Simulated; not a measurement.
Compare A (`BOC(C)C`) with its isomer B (`BOCCC`).

Calculated with an electronic-structure code (gas phase, PBE0-D4/def2-TZVP geometries, no zero-point term in ΔE). CCSD(T)/CBS is the MP2 limit (def2-TZVPP, def2-QZVPP) plus CCSD(T) − MP2 in def2-TZVPP, frozen cores. DFT in def2-TZVPP. B3LYP here is the variant with VWN-RPA as its local correlation; programs differ in this. One conformer a species, not always the lowest.

Q: Which is lower in electronic energy at CCSD(T)/CBS, and by how much? (An estimate is asked.)

A: Computed: A, by 3.9 kcal/mol.

Q: Give E(B) − E(A) in kcal/mol with PBE-D4, CCSD(T)/def2-TZVPP, MP2/def2-TZVPP, PBE0-D4, ωB97M-V, B3LYP, B3LYP-D4. (Estimate.)

A: the program gave: PBE-D4 3.7, CCSD(T)/def2-TZVPP 3.9, MP2/def2-TZVPP 4.1, PBE0-D4 3.6, ωB97M-V 3.9, B3LYP 3.2, B3LYP-D4 3.7. None reverses the order clearly.

Largest T1 diagnostic: 0.012.

In def2-TZVPP, CCSD(T) changes the Hartree–Fock value by +1.0 kcal/mol (the triples alone add +0.2 kcal/mol) and MP2 changes it by +1.2 kcal/mol.

Wall times of runs on species here (14 atoms): PBE-D4/def2-TZVPP single point (2 runs), 2.3 s each; CCSD(T)/def2-TZVPP single point (2 runs), 3.1 to 3.6 min each. They ran on 4 threads of Arm Neoverse V2 (where recorded). Some hosts were shared, and the program was a development build.
